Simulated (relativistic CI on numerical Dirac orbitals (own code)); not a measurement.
# Radial parameters of Cf⁹⁺

Method of calculation: Dirac-Coulomb-Breit CI, KLI orbitals optimised for each configuration, a model potential for QED, unscaled Slater integrals (own radial code, finite nucleus).

Slater integrals F^k, G^k are unscaled and averaged over j, outside the closed core [Xe] 4f14 5d10 6s2; ζ comes from projecting the Hamiltonian with its Breit term on Σ l·s of the shell.

- 5f⁷6p²: F^2(5f,5f) = 102720, F^4(5f,5f) = 68285, F^6(5f,5f) = 50585, ζ(5f) = 4075.4, F^2(6p,6p) = 76890, F^2(5f,6p) = 71255, G^2(5f,6p) = 41591, G^4(5f,6p) = 32292, ζ(6p) = 101740 cm⁻¹; <r>(5f) = 0.9897, <r^2>(5f) = 1.134, <r>(6p) = 1.404, <r^2>(6p) = 2.194 (bohr units).
- 5f⁸7s: F^2(5f,5f) = 102640, F^4(5f,5f) = 68249, F^6(5f,5f) = 50564, ζ(5f) = 3835.5, G^3(5f,7s) = 7953.4 cm⁻¹; <r>(5f) = 0.9917, <r^2>(5f) = 1.138, <r>(7s) = 2.272, <r^2>(7s) = 5.697 (bohr units).

Averages of the first 2 configurations, taken without configuration mixing, which lowers the lowest level and can move excited configurations by several eV; other configurations of the list can lie among them:

| Configuration | Parity | States | Average energy above the lowest level (eV) |
| --- | --- | --- | --- |
| 5f⁷6p² | odd | 51480 | 38.8 |
| 5f⁸7s | even | 6006 | 104.1 |

Run time: the run behind this needed 27 s of wall time on one thread (processor not recorded).
